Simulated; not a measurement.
Values are calculated unless marked as measured or tabulated.
Isoelectronic series with 62 electrons, all held in the configuration [Kr] 4d10 4f14 5s2, which need not be the ground one along the series. Code: a radial shooting solver on a logarithmic mesh with Libxc functionals. Model: Dirac Kohn-Sham, PBE, spin-unpolarised, spherical densities, point nucleus. Total energies (hartree) and mean radii <r> (bohr):

| ion | E (hartree) | 5s1/2 | 4f7/2 | 4f5/2 |
|---|---|---|---|---|
| Po22+ | -22058.4909 | 0.7375 | 0.4132 | 0.4083 |
| At23+ | -22716.9558 | 0.7194 | 0.4027 | 0.3978 |
| Rn24+ | -23387.7980 | 0.7021 | 0.3927 | 0.3879 |
| Fr25+ | -24071.1995 | 0.6855 | 0.3834 | 0.3785 |
| Ra26+ | -24767.3512 | 0.6697 | 0.3745 | 0.3697 |
| Ac27+ | -25476.4540 | 0.6545 | 0.3660 | 0.3613 |
| Th28+ | -26198.7191 | 0.6399 | 0.3580 | 0.3533 |
| Pa29+ | -26934.3688 | 0.6259 | 0.3504 | 0.3457 |
| U30+ | -27683.6374 | 0.6124 | 0.3431 | 0.3384 |
| Np31+ | -28446.7721 | 0.5994 | 0.3361 | 0.3314 |
| Pu32+ | -29224.0335 | 0.5869 | 0.3295 | 0.3248 |
| Am33+ | -30015.6973 | 0.5749 | 0.3231 | 0.3184 |
| Cm34+ | -30822.0552 | 0.5632 | 0.3170 | 0.3123 |
| Bk35+ | -31643.4161 | 0.5519 | 0.3111 | 0.3065 |
| Cf36+ | -32480.1078 | 0.5410 | 0.3055 | 0.3008 |
| Es37+ | -33332.4783 | 0.5305 | 0.3001 | 0.2954 |

Time and hardware: 16 timed runs behind this took 0.17 to 0.19 s of wall time each (median 0.17 s), on one thread (processor not recorded).
